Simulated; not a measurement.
Consider the isomerisation: `N[Si]1(F)C[SiH2]1` → `CN1[SiH2][SiH]1F`.

Gas-phase electronic energies from the program, PBE0-D4/def2-TZVP geometries. CBS: MP2 limit from def2 TZ/QZ plus the TZ coupled-cluster correction, frozen cores. Functionals use def2-TZVPP. HSE06 is defined as in plane-wave codes. One conformer a species, not always the lowest.

`N[Si]1(F)C[SiH2]1`:

```xyz
11

N    -0.656    1.784   -0.628
Si    0.490    0.603   -0.229
F     1.999    1.139   -0.155
C     0.034   -0.557    1.144
Si    0.071   -1.569   -0.510
H    -0.784    2.089   -1.578
H    -0.939    2.489    0.035
H     0.816   -0.844    1.846
H    -0.928   -0.449    1.640
H    -1.234   -2.081   -0.994
H     1.132   -2.604   -0.570
```

`CN1[SiH2][SiH]1F`:

```xyz
11

C    -0.621   -0.376   -1.416
N    -0.050   -0.058   -0.129
Si    0.540    1.358    0.715
Si    0.435   -0.765    1.342
F    -0.701   -1.374    2.292
H    -1.668   -0.061   -1.478
H    -0.582   -1.452   -1.601
H    -0.071    0.123   -2.219
H    -0.469    2.388    1.086
H     1.717    2.040    0.109
H     1.470   -1.824    1.298
```

(1) Is it downhill or uphill in electronic energy at CCSD(T)/CBS, and by how much? (An estimate is asked.)

(2) What do these levels give: revPBE-D4, BLYP-D4, r2SCAN-D4, ωB97X-V, B2PLYP, HSE06, BHLYP, MP2/def2-SVP, HF/def2-TZVPP, SCS-MP2/def2-TZVPP, HF/CBS(def2), MP2/CBS(def2)? (An estimate is asked.)

Largest T1 diagnostic among the species: 0.013.

Answers

(1) Computed: Uphill: ΔE = +18.5 kJ/mol.

(2) Computed: revPBE-D4 15.5, BLYP-D4 10.0, r2SCAN-D4 21.5, ωB97X-V 15.9, B2PLYP 12.8, HSE06 20.2, BHLYP 12.3, MP2/def2-SVP 0.1, HF/def2-TZVPP 6.1, SCS-MP2/def2-TZVPP 8.4, HF/CBS(def2) 5.2, MP2/CBS(def2) 18.4 kJ/mol.

In def2-TZVPP, CCSD(T) changes the Hartree–Fock value by +9.4 kJ/mol (the triples alone add +0.6 kJ/mol) and MP2 changes it by +9.3 kJ/mol. At CCSD(T), def2-SVP lies −21.2 kJ/mol from the extrapolated value and def2-TZVPP −3.0 kJ/mol. Leaving LDA and LC-ωPBE aside and taking each functional with its dispersion term where it has one, the values, not all of them listed here, spread over 13.0 kJ/mol, from BLYP-D4 to B97M-V.

Wall-clock times of runs on species here (11 atoms): BLYP-D4/def2-TZVPP single point (2 runs), 0.8 to 2.2 s each; LC-wPBE/def2-TZVPP single point (2 runs), 1.1 to 2.8 s each; PBE0-D4/def2-TZVPP single point (2 runs), 1.1 to 3.6 s each; wB97X-V/def2-TZVPP single point (2 runs), 2.6 to 9 s each; PBE0-D4/def2-TZVP relaxation (2 runs), 12 to 42 s each; CCSD(T)/def2-TZVPP single point (2 runs), 41 s to 3 min each. They ran on 4 threads of AMD EPYC 9R45 or Arm Neoverse V1 (where recorded). Some hosts were shared with other jobs. The program was a development build.
